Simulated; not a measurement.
Species: Am20+. Configuration: [Xe] 4f14 5d7.

All-electron calculation, non-relativistic Kohn-Sham, TPSS, spin-polarised, spherical densities, point nucleus; open shells are filled with parallel spins first (spin-orbit coupling, left out, can overturn this in heavy ions); meta-GGA in the generalised Kohn-Sham scheme; relativity is left out, which matters for an element this heavy. Program: a radial shooting solver on a logarithmic mesh with Libxc functionals.

Energy parts (eV):
part                       energy
total                  -750146.45
kinetic                 750021.35
electron-nucleus      -1746827.57
Hartree                 258670.02
exchange-correlation    -12010.25

Orbitals (lengths in bohr, moments of r in powers of bohr; <r^-3> diverges for s and p1/2):
orbital  occ.  eigenvalue (eV)  <r^-3>  <1/r>
1s up       1        -107872.1       -  94.46
1s down     1        -107872.1       -  94.46
2s up       1        -19186.52       -  22.43
2s down     1        -19185.59       -  22.43
2p up       3        -18592.54   31090  22.47
2p down     3        -18591.85   31090  22.47
3s up       1        -5205.944       -  8.863
3s down     1        -5205.618       -  8.863
3p up       3        -4914.570    7094  8.826
3p down     3        -4914.227    7094  8.827
3d up       5        -4372.559    1296  8.779
3d down     5        -4371.908    1295  8.779
4s up       1        -1646.992       -  4.053
4s down     1        -1646.597       -  4.052
4p up       3        -1510.678    1873  3.978
4p down     3        -1510.168    1872  3.977
4d up       5        -1257.021   316.1  3.834
4d down     5        -1256.253   316.0  3.834
4f up       7        -905.5066   83.30  3.615
4f down     7        -904.6185   83.36  3.617
5s up       1        -665.3593       -  1.976
5s down     1        -660.9867       -  1.979
5p up       3        -608.9114   512.7  1.906
5p down     3        -604.5182   514.2  1.907
5d up       5        -507.6857   79.32  1.762
5d down     2        -503.3568   79.36  1.762
6s up       0        -351.6215       -  1.112
6s down     0        -349.8257       -  1.107
6p up       0        -326.9940   189.4  1.068
6p down     0        -325.3371   187.8  1.064

The highest occupied level is 5d down at -503.36 eV. Summed over all electrons, <r^2> = 13.49 bohr^2, which gives a Langevin (diamagnetic) susceptibility term of -10.7 x 10^-6 cm^3/mol. The electron density at the nucleus is 6.196e+05 e/bohr^3. Virial ratio -V/T = 2.00017. The density falls to 0.001 e/bohr^3 at r = 1.76 bohr. For comparison, the ionisation energy in NIST's Atomic Spectra Database is 511 eV (theoretical). In exact Kohn-Sham theory the highest level is minus the ionisation energy; the functional's error, spin-orbit coupling or QED terms that a run lacks, the filling of open shells and the uncertainty of a tabulated value can all part the two.

The calculation behind this took 0.24 s (wall time) on one thread (processor not recorded).
